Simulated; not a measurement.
Born–Oppenheimer molecular dynamics of FH$_{5}$Sn (7 atoms, charge 0, multiplicity 1). It starts at the highest image of a converged band. Of that band: A vibrational analysis at the climbing image gives 2 clearly imaginary modes (1090i, 140i cm⁻¹): a point of higher order. A lower path may pass nearby, or the ends, which weren't checked, may share the extra mode.

Computed with RKS PBE0-D4/def2-SVP.

```json
{"ensemble": "NVE (velocity Verlet)", "time step": "0.5 fs", "steps asked": "200", "starting velocities drawn for": "100 K", "seed": "9555"}
```

Frames 1 fs apart, positions in Å, forces in eV/Å.

Velocities at 40 fs (Å/ps):

```
Sn -2.54 0.22 -0.20
H 25.28 -24.63 67.68
H -41.74 3.00 51.01
H 21.68 -16.94 -25.00
H 25.93 8.07 -2.60
F 12.42 1.04 -7.61
H 33.88 -14.63 75.64
```

```xyz
7
Properties=species:S:1:pos:R:3:forces:R:3 time_fs=40 energy_less_start_eV=-1.198 T=1954
Sn -0.249 0.002 -0.148 0.18 -0.10 -0.48
H 0.469 -0.541 2.953 1.03 -0.33 0.30
H 1.157 0.266 0.830 -0.32 -0.04 -0.29
H -0.551 1.308 -1.240 0.10 -0.23 0.12
H -0.320 -1.579 -0.881 0.08 0.43 0.19
F -1.839 0.037 0.972 0.08 0.01 0.24
H -0.223 -0.337 2.838 -1.15 0.26 -0.08
7
Properties=species:S:1:pos:R:3:forces:R:3 time_fs=41 energy_less_start_eV=-1.216 T=1982
Sn -0.252 0.002 -0.148 0.51 -0.05 -0.58
H 0.499 -0.567 3.022 0.85 -0.29 0.25
H 1.114 0.269 0.880 -0.25 -0.02 -0.32
H -0.529 1.290 -1.264 0.08 -0.18 0.13
H -0.293 -1.569 -0.882 0.06 0.31 0.15
F -1.827 0.038 0.964 -0.28 0.01 0.41
H -0.195 -0.350 2.913 -0.95 0.23 -0.05
7
Properties=species:S:1:pos:R:3:forces:R:3 time_fs=42 energy_less_start_eV=-1.229 T=2000
Sn -0.254 0.002 -0.148 0.86 0.02 -0.68
H 0.537 -0.596 3.093 0.04 -0.04 0.12
H 1.068 0.271 0.926 -0.17 -0.01 -0.33
H -0.506 1.271 -1.287 0.05 -0.12 0.13
H -0.267 -1.556 -0.883 0.03 0.15 0.10
F -1.814 0.039 0.957 -0.68 0.01 0.60
H -0.175 -0.362 2.988 -0.14 -0.02 0.06
7
Properties=species:S:1:pos:R:3:forces:R:3 time_fs=43 energy_less_start_eV=-1.207 T=1967
Sn -0.257 0.002 -0.149 1.21 0.11 -0.79
H 0.576 -0.625 3.166 -0.71 0.22 0.00
H 1.021 0.274 0.970 -0.06 0.02 -0.32
H -0.483 1.250 -1.309 0.03 -0.05 0.11
H -0.240 -1.542 -0.882 0.01 -0.03 0.04
F -1.802 0.040 0.950 -1.10 0.01 0.80
H -0.157 -0.373 3.063 0.63 -0.27 0.15
7
Properties=species:S:1:pos:R:3:forces:R:3 time_fs=44 energy_less_start_eV=-1.167 T=1906
Sn -0.259 0.002 -0.149 1.57 0.18 -0.90
H 0.608 -0.653 3.239 -1.01 0.34 -0.04
H 0.973 0.276 1.010 0.05 0.04 -0.31
H -0.459 1.228 -1.330 0.00 0.02 0.09
H -0.212 -1.528 -0.881 0.00 -0.21 -0.03
F -1.791 0.041 0.943 -1.54 0.02 1.01
H -0.133 -0.387 3.140 0.94 -0.39 0.18
7
Properties=species:S:1:pos:R:3:forces:R:3 time_fs=45 energy_less_start_eV=-1.131 T=1850
Sn -0.261 0.003 -0.149 1.91 0.24 -1.02
H 0.630 -0.677 3.311 -0.79 0.27 -0.02
H 0.926 0.279 1.048 0.16 0.06 -0.29
H -0.435 1.207 -1.350 -0.03 0.09 0.07
H -0.185 -1.516 -0.880 -0.01 -0.37 -0.08
F -1.780 0.042 0.937 -1.98 0.02 1.20
H -0.101 -0.405 3.219 0.73 -0.31 0.13
7
Properties=species:S:1:pos:R:3:forces:R:3 time_fs=46 energy_less_start_eV=-1.089 T=1784
Sn -0.263 0.003 -0.150 2.25 0.26 -1.16
H 0.646 -0.699 3.383 -0.09 0.02 0.06
H 0.880 0.283 1.083 0.27 0.08 -0.27
H -0.412 1.187 -1.369 -0.05 0.16 0.06
H -0.158 -1.507 -0.880 -0.02 -0.48 -0.11
F -1.771 0.043 0.932 -2.40 0.02 1.39
H -0.061 -0.425 3.298 0.04 -0.05 0.03
7
Properties=species:S:1:pos:R:3:forces:R:3 time_fs=47 energy_less_start_eV=-1.023 T=1683
Sn -0.265 0.003 -0.151 2.58 0.23 -1.31
H 0.660 -0.720 3.456 0.75 -0.31 0.14
H 0.837 0.287 1.115 0.36 0.09 -0.26
H -0.389 1.168 -1.388 -0.07 0.20 0.05
H -0.131 -1.503 -0.881 -0.03 -0.52 -0.10
F -1.762 0.044 0.927 -2.80 0.02 1.56
H -0.021 -0.446 3.378 -0.78 0.29 -0.08
7
Properties=species:S:1:pos:R:3:forces:R:3 time_fs=48 energy_less_start_eV=-0.958 T=1583
Sn -0.267 0.004 -0.151 2.88 0.16 -1.47
H 0.682 -0.744 3.530 1.07 -0.46 0.17
H 0.797 0.293 1.144 0.44 0.10 -0.27
H -0.367 1.151 -1.407 -0.09 0.23 0.06
H -0.105 -1.504 -0.883 -0.05 -0.48 -0.07
F -1.756 0.046 0.923 -3.15 0.01 1.69
H 0.011 -0.465 3.458 -1.10 0.44 -0.11
7
Properties=species:S:1:pos:R:3:forces:R:3 time_fs=49 energy_less_start_eV=-0.917 T=1519
Sn -0.268 0.004 -0.152 3.15 0.05 -1.62
H 0.713 -0.773 3.606 0.57 -0.26 0.10
H 0.761 0.299 1.171 0.49 0.10 -0.30
H -0.346 1.136 -1.424 -0.11 0.24 0.08
H -0.079 -1.509 -0.885 -0.07 -0.38 0.00
F -1.750 0.047 0.920 -3.43 0.01 1.79
H 0.033 -0.479 3.536 -0.60 0.24 -0.06
7
Properties=species:S:1:pos:R:3:forces:R:3 time_fs=50 energy_less_start_eV=-0.875 T=1454
Sn -0.270 0.004 -0.153 3.38 -0.09 -1.74
H 0.749 -0.804 3.682 -0.26 0.11 0.01
H 0.730 0.306 1.196 0.52 0.10 -0.34
H -0.326 1.124 -1.441 -0.13 0.23 0.12
H -0.053 -1.518 -0.888 -0.11 -0.23 0.08
F -1.747 0.048 0.918 -3.64 0.00 1.85
H 0.050 -0.491 3.613 0.24 -0.13 0.02
7
Properties=species:S:1:pos:R:3:forces:R:3 time_fs=51 energy_less_start_eV=-0.825 T=1376
Sn -0.270 0.004 -0.154 3.54 -0.21 -1.81
H 0.783 -0.834 3.759 -0.84 0.38 -0.05
H 0.704 0.314 1.216 0.54 0.09 -0.39
H -0.307 1.114 -1.456 -0.15 0.20 0.16
H -0.029 -1.530 -0.890 -0.15 -0.07 0.17
F -1.745 0.049 0.916 -3.76 -0.01 1.85
H 0.069 -0.504 3.691 0.82 -0.39 0.07
```

Of the whole run (100 fs, mean temperature of the second half 1575 K): The conserved energy stayed within 0.1 meV per atom of its start (net change -0.022 meV per atom), so the integration is sound. The kinetic energy rose, since the run started high on the potential surface and went downhill. It ends in pieces (FH3Sn + H2), so much of that is their flight and rotation, not heat. A run of 0.1 ps of so small a system gives no equilibrium averages. The orbitals stay closed-shell, which can raise the energy where a bond breaks towards radicals; this wasn't checked here.

Time of the run: 5.7 min on 1 thread of Arm Neoverse V2, with other jobs on the host, peak memory 0.12 GiB.
